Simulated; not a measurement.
Ideal-gas functions of `OC1=[C]([GaH2])B1Cl` at 800 K and 1 bar, from a frequency run at PBE0-D4/def2-TZVP.

Molar mass 159.03 g/mol, point group Cs (symmetry number 1), electronic degeneracy 1, moments of inertia 208.364, 550.676, 751.47 u Å². Harmonic wavenumbers (cm⁻¹, unscaled): 72, 103, 138, 177, 328, 371, 489, 512, 535, 603, 611, 624, 745, 862, 1226, 1276, 1441, 1775, 1990, 1990, 3765.

Use S(trans) = R[1.5 ln M + 2.5 ln T − 1.1517]; rotational temperatures θ = 24.2544 K / I; S(rot) = R[ln(√π/σ · √(T³/θAθBθC)) + 1.5]; for each mode x = 1.438777 ν̃/T, S = R[x/(eˣ − 1) − ln(1 − e⁻ˣ)] and H = RT x/(eˣ − 1); 1 cm⁻¹ = 0.0119627 kJ/mol; R = 8.31446 J/(mol·K).

By hand: the entropy, in J/(mol·K).

Translation 192.6. Rotation: θ = 0.1164, 0.044, 0.0323 K, giving 136.8. Vibration, mode by mode: 25.32, 22.35, 19.92, 17.87, 12.82, 11.83, 9.65, 9.29, 8.95, 8.04, 7.94, 7.78, 6.48, 5.45, 3.24, 3.02, 2.39, 1.49, 1.09, 1.09, 0.07, in all 186.1. Electronic 0.0. Sum 515.5 J/(mol·K).

By hand: H − E and G − E in kJ/mol, counted from the electronic energy.

Zero-point energy ½ × 19633 × 0.0119627 = 117.4; thermal vibration 69.6; translation, rotation and pV give 4 RT = 26.6. H − E = 213.6 kJ/mol, and G − E = 213.6 − 800 × 515.5/1000 = -198.8 kJ/mol.

Vibration gives 36 % of the entropy, 67.6 J/(mol·K) of it from the modes under 150 cm⁻¹: soft modes count most, and the harmonic formula is weakest for them. The sum counts one conformer and one mirror image; others add a mixing term.

Wall-clock times of runs on this molecule (9 atoms): PBE0-D4/def2-TZVP relaxation, 94 s; PBE0-D4/def2-TZVP vibrational analysis, 94 s. They ran on one NVIDIA H100 GPU, with 2 threads of AMD EPYC 7R13. The hosts and some GPUs were shared, so the times are rough. The program was a development build.
